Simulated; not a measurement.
Reaction (redistribution): `FC[SiH2][ZnH]` + `[BH2][Zn][S][SiH3]` → `[BH2][Zn][SiH2][ZnH]` + `FCS[SiH3]`

Isolated molecules relaxed with PBE0-D4/def2-TZVP; ΔE leaves out vibrations. CBS: MP2 limit from def2 TZ/QZ plus the TZ coupled-cluster correction, frozen cores. Functionals use def2-TZVPP. B3LYP here is the variant with VWN-RPA as its local correlation; programs differ in this. Scalar relativity is left out up to krypton. Each species was taken in one conformer, which may not be the lowest.

```json
{"level": "LDA (SPW92)", "ΔE (kJ/mol)": "92.0", "difference from CCSD(T)/CBS": "-18.6"}
{"level": "r2SCAN-D4", "ΔE (kJ/mol)": "106.1", "difference from CCSD(T)/CBS": "-4.5"}
{"level": "B97M-V", "ΔE (kJ/mol)": "103.9", "difference from CCSD(T)/CBS": "-6.7"}
{"level": "ωB97M-V", "ΔE (kJ/mol)": "108.9", "difference from CCSD(T)/CBS": "-1.7"}
{"level": "B2PLYP", "ΔE (kJ/mol)": "108.3", "difference from CCSD(T)/CBS": "-2.3"}
{"level": "BLYP", "ΔE (kJ/mol)": "97.8", "difference from CCSD(T)/CBS": "-12.8"}
{"level": "PBE0", "ΔE (kJ/mol)": "98.8", "difference from CCSD(T)/CBS": "-11.8"}
{"level": "B3LYP", "ΔE (kJ/mol)": "103.4", "difference from CCSD(T)/CBS": "-7.2"}
{"level": "r2SCANh", "ΔE (kJ/mol)": "106.8", "difference from CCSD(T)/CBS": "-3.8"}
{"level": "CAM-B3LYP", "ΔE (kJ/mol)": "108.4", "difference from CCSD(T)/CBS": "-2.2"}
{"level": "LC-ωPBE", "ΔE (kJ/mol)": "108.3", "difference from CCSD(T)/CBS": "-2.3"}
{"level": "MP2/def2-SVP", "ΔE (kJ/mol)": "106.2", "difference from CCSD(T)/CBS": "-4.4"}
{"level": "CCSD(T)/def2-TZVPP", "ΔE (kJ/mol)": "107.2", "difference from CCSD(T)/CBS": "-3.4"}
{"level": "HF/def2-QZVPP", "ΔE (kJ/mol)": "123.8", "difference from CCSD(T)/CBS": "13.2"}
{"level": "SCS-MP2/def2-QZVPP", "ΔE (kJ/mol)": "116.1", "difference from CCSD(T)/CBS": "5.5"}
{"level": "HF/CBS(def2)", "ΔE (kJ/mol)": "124.0", "difference from CCSD(T)/CBS": "13.4"}
{"level": "CCSD(T)/CBS", "ΔE (kJ/mol)": "110.6", "difference from CCSD(T)/CBS": "0"}
```

Largest T1 diagnostic among the species: 0.015.

From PBE to PBE0 (25 % exact exchange), in def2-TZVPP and without D4, ΔE moves by +6.9 kJ/mol. Leaving LDA and LC-ωPBE aside and taking each functional with its dispersion term where it has one, the values, not all of them listed here, spread over 21.5 kJ/mol, from revPBE-D4 to BHLYP-D4.

CCSD(T)/CBS has its own doubt, a few kJ/mol, so smaller differences from it don't rank the levels.

Wall-clock times of runs on species here (9 atoms): revPBE-D4/def2-TZVPP single point (4 runs), 1.6 to 2.5 s each on 2 to 4 threads, plus one NVIDIA H100 GPU for one of the runs; BHLYP-D4/def2-TZVPP single point (4 runs), 2.5 to 3.8 s each on 2 to 4 threads, plus one NVIDIA H100 GPU for one of the runs; wB97M-V/def2-TZVPP single point (4 runs), 3.6 to 15 s each on 2 to 4 threads, plus one NVIDIA H100 GPU for one of the runs; PBE0-D4/def2-TZVP vibrational analysis (4 runs), 39 s to 2.3 min each on 2 to 4 threads, plus one NVIDIA H100 GPU for one of the runs. They ran on various AMD EPYC and Arm Neoverse processors. The hosts and some GPUs were shared with other jobs. The program was a development build.
